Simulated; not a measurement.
Sn3+, configuration [Kr] 4d10 5s1. Calculated with a radial shooting solver on a logarithmic mesh with Libxc functionals: Dirac Kohn-Sham, PBE, spin-unpolarised, spherical densities, finite nucleus; Fermi nuclear charge, rms radius 4.6519 fm.

Normalised radial functions P(r) = r R(r) (large component), r in bohr:

| r | 4d5/2 | 5s1/2 |
|---|---|---|
| 0.001527 | 0.0000 | 0.0295 |
| 0.002334 | 0.0000 | 0.0419 |
| 0.003538 | 0.0001 | 0.0577 |
| 0.005407 | 0.0002 | 0.0771 |
| 0.008196 | 0.0007 | 0.0963 |
| 0.01252 | 0.0023 | 0.1085 |
| 0.01898 | 0.0072 | 0.0988 |
| 0.02878 | 0.0212 | 0.0492 |
| 0.04397 | 0.0593 | -0.0502 |
| 0.06666 | 0.1451 | -0.1557 |
| 0.1019 | 0.3050 | -0.1548 |
| 0.1544 | 0.4917 | 0.0430 |
| 0.2359 | 0.5193 | 0.2600 |
| 0.3577 | 0.1344 | 0.0880 |
| 0.5422 | -0.5745 | -0.3449 |
| 0.8285 | -1.0312 | -0.2490 |
| 1.256 | -0.8458 | 0.4370 |
| 1.919 | -0.3826 | 0.8039 |
| 2.909 | -0.0887 | 0.4940 |
| 4.445 | -0.0071 | 0.1075 |
| 6.739 | -0.0001 | 0.0060 |

4d5/2: eigenvalue -54.622 eV, 1 radial node at r = 0.390 bohr, <r> = 1.09 bohr, 90 % of the charge inside 1.68 bohr. 5s1/2: eigenvalue -35.952 eV, 4 radial nodes at r = 0.0363, 0.144, 0.389, 0.979 bohr, <r> = 2.12 bohr, 90 % of the charge inside 3.06 bohr.

Time and hardware: the calculation behind this needed 0.15 s of wall time on one thread (processor not recorded).
